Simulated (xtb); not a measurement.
xtb input (GFN1-xTB):

```bash
xtb mol.xyz --gfn 1 --sp --chrg 1 --uhf 0
```
mol.xyz:
```
6

C     -0.63163360     0.23047242     0.02745480
N      0.56164908    -0.20493625    -0.02441283
H     -1.46106849    -0.46734349    -0.01134229
H     -0.81208885     1.29678017     0.11014810
H      1.36386217     0.42161568     0.00949276
H      0.76755320    -1.19933311    -0.10213757
```

Output:

```
           -------------------------------------------------
          |                Calculation Setup                |
           -------------------------------------------------

           -------------------------------------------------
          |                 G F N 1 - x T B                 |
           -------------------------------------------------

        Reference                      10.1021/acs.jctc.7b00118
      * Hamiltonian:
        H0-scaling (s, p, d)           1.850000    2.250000    2.000000
        zeta-weighting                 0.000000
      * Dispersion:
        s8                             2.400000
        a1                             0.630000
        a2                             5.000000
        s9                             0.000000
      * Repulsion:
        kExp                           1.500000
        rExp                           1.000000
      * Coulomb:
        alpha                          2.000000
        third order                    atomic
        anisotropic                    false
      * Halogen bond correction:
        rad-scale                      1.300000
        damping                        0.440000

          ...................................................
          :                      SETUP                      :
          :.................................................:
          :  # basis functions                  16          :
          :  # atomic orbitals                  16          :
          :  # shells                           12          :
          :  # electrons                        12          :
          :  # halogen bonds                     0          :
          :  max. iterations                   250          :
          :  Hamiltonian                  GFN1-xTB          :
          :  restarted?                      false          :
          :  GBSA solvation                  false          :
          :  PC potential                    false          :
          :  electronic temp.          300.0000000     K    :
          :  accuracy                    1.0000000          :
          :  -> integral cutoff          0.2500000E+02      :
          :  -> integral neglect         0.1000000E-07      :
          :  -> SCF convergence          0.1000000E-05 Eh   :
          :  -> wf. convergence          0.2000000E-04 e    :
          :  Broyden damping             0.4000000          :
          :  net charge                          1          :
          :  unpaired electrons                  0          :
          ...................................................

 iter      E             dE          RMSdq      gap      omega  full diag
   1     -7.0356918 -0.703569E+01  0.634E+00    5.58       0.0  T
   2     -7.0620776 -0.263858E-01  0.351E+00    5.50       1.0  T
   3     -7.0631094 -0.103175E-02  0.159E+00    5.27       1.0  T
   4     -7.0650991 -0.198972E-02  0.280E-01    5.24       1.0  T
   5     -7.0652418 -0.142669E-03  0.647E-03    5.30       6.3  T
   6     -7.0652419 -0.740206E-07  0.149E-03    5.30      27.4  T
   7     -7.0652419 -0.286046E-08  0.178E-04    5.30     229.5  T
   8     -7.0652419 -0.949729E-11  0.271E-05    5.30    1507.3  T

   *** convergence criteria satisfied after 8 iterations ***

         #    Occupation            Energy/Eh            Energy/eV
      -------------------------------------------------------------
         1        2.0000           -1.0931192             -29.7453
         2        2.0000           -0.9293193             -25.2881
         3        2.0000           -0.8970590             -24.4102
         4        2.0000           -0.8459803             -23.0203
         5        2.0000           -0.8074241             -21.9711
         6        2.0000           -0.7871143             -21.4185 (HOMO)
         7                         -0.5923908             -16.1198 (LUMO)
         8                         -0.3962497             -10.7825
         9                         -0.3744694             -10.1898
        10                         -0.3569558              -9.7133
        11                         -0.3111740              -8.4675
       ...                                ...                  ...
        16                          0.2548134               6.9338
      -------------------------------------------------------------
                  HL-Gap            0.1947235 Eh            5.2987 eV
             Fermi-level           -0.6897526 Eh          -18.7691 eV

 SCC (total)                   0 d,  0 h,  0 min,  0.002 sec
 SCC setup                      ...        0 min,  0.000 sec (  2.859%)
 Dispersion                     ...        0 min,  0.000 sec (  1.277%)
 classical contributions        ...        0 min,  0.000 sec (  0.788%)
 integral evaluation            ...        0 min,  0.000 sec ( 22.189%)
 iterations                     ...        0 min,  0.001 sec ( 32.840%)
 molecular gradient             ...        0 min,  0.001 sec ( 36.532%)
 printout                       ...        0 min,  0.000 sec (  3.212%)

         :::::::::::::::::::::::::::::::::::::::::::::::::::::
         ::                     SUMMARY                     ::
         :::::::::::::::::::::::::::::::::::::::::::::::::::::
         :: total energy              -6.957214164511 Eh    ::
         :: gradient norm              0.010025908535 Eh/a0 ::
         :: HOMO-LUMO gap              5.298695356536 eV    ::
         ::.................................................::
         :: SCC energy                -7.065241865117 Eh    ::
         :: -> electrostatic           0.144533360056 Eh    ::
         :: repulsion energy           0.108891725861 Eh    ::
         :: dispersion energy         -0.000864025255 Eh    ::
         :: halogen bond corr.         0.000000000000 Eh    ::
         :: add. restraining           0.000000000000 Eh    ::
         :: total charge               1.000000000000 e     ::
         :::::::::::::::::::::::::::::::::::::::::::::::::::::

           -------------------------------------------------
          |                Property Printout                |
           -------------------------------------------------

    * Orbital Energies and Occupations

         #    Occupation            Energy/Eh            Energy/eV
      -------------------------------------------------------------
         1        2.0000           -1.0931192             -29.7453
         2        2.0000           -0.9293193             -25.2881
         3        2.0000           -0.8970590             -24.4102
         4        2.0000           -0.8459803             -23.0203
         5        2.0000           -0.8074241             -21.9711
         6        2.0000           -0.7871143             -21.4185 (HOMO)
         7                         -0.5923908             -16.1198 (LUMO)
         8                         -0.3962497             -10.7825
         9                         -0.3744694             -10.1898
        10                         -0.3569558              -9.7133
        11                         -0.3111740              -8.4675
        12                         -0.0679727              -1.8496
        13                         -0.0004870              -0.0133
        14                          0.1086089               2.9554
        15                          0.1663259               4.5260
        16                          0.2548134               6.9338
      -------------------------------------------------------------
                  HL-Gap            0.1947235 Eh            5.2987 eV
             Fermi-level           -0.6897526 Eh          -18.7691 eV

  Mulliken/CM5 charges         n(s)   n(p)   n(d)
     1C     0.24947  0.23138   1.074  2.676  0.000
     2N    -0.16029 -0.63722   1.444  3.716  0.000
Note: The following floating-point exceptions are signalling: IEEE_DENORMAL
normal termination of xtb
     3H     0.14222  0.20500   0.858  0.000  0.000
     4H     0.14222  0.20500   0.858  0.000  0.000
     5H     0.31319  0.49792   0.687  0.000  0.000
     6H     0.31319  0.49792   0.687  0.000  0.000

Wiberg/Mayer (AO) data.
largest (>0.10) Wiberg bond orders for each atom

 ---------------------------------------------------------------------------
     #   Z sym  total        # sym  WBO       # sym  WBO       # sym  WBO
 ---------------------------------------------------------------------------
     1   6 C    3.805 --     2 N    1.869     4 H    0.962     3 H    0.962
     2   7 N    3.611 --     1 C    1.869     6 H    0.873     5 H    0.873
     3   1 H    0.980 --     1 C    0.962
     4   1 H    0.980 --     1 C    0.962
     5   1 H    0.904 --     2 N    0.873
     6   1 H    0.904 --     2 N    0.873
 ---------------------------------------------------------------------------

Topologies differ in total number of bonds
Writing topology from bond orders to xtbtopo.mol

 dipole moment from electron density (au)
     X       Y       Z
   0.3496  -0.1276  -0.0152  total (Debye):    0.947

           -------------------------------------------------
          | TOTAL ENERGY               -6.957214164511 Eh   |
          | GRADIENT NORM               0.010025908535 Eh/α |
          | HOMO-LUMO GAP               5.298695356536 eV   |
           -------------------------------------------------

------------------------------------------------------------------------
------------------------------------------------------------------------
 total:
 SCF:
```
